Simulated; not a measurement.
Harmonic frequencies (cm⁻¹) at PBE0-D4/def2-TZVP from the program: 118, 166, 223, 238, 346, 452, 462, 801, 841, 892, 896, 929, 1387, 2271, 2698.

Each molecule was computed in one conformer, which needn't be the lowest.

(1) Which molecule is it?
A. `FC(S)[SeH]`
B. `B1[CH2][InH][O]1`
C. `FC1=NCS1`
D. `B[S][Al]([F])[F]`

Results:

(1) D.

Wall-clock times of runs on species here: PBE0-D4/def2-TZVP vibrational analysis (4 runs), 1.9 to 4.3 min each. They ran on 2 threads of various Arm Neoverse and Intel Xeon processors. Shared hosts; development build.
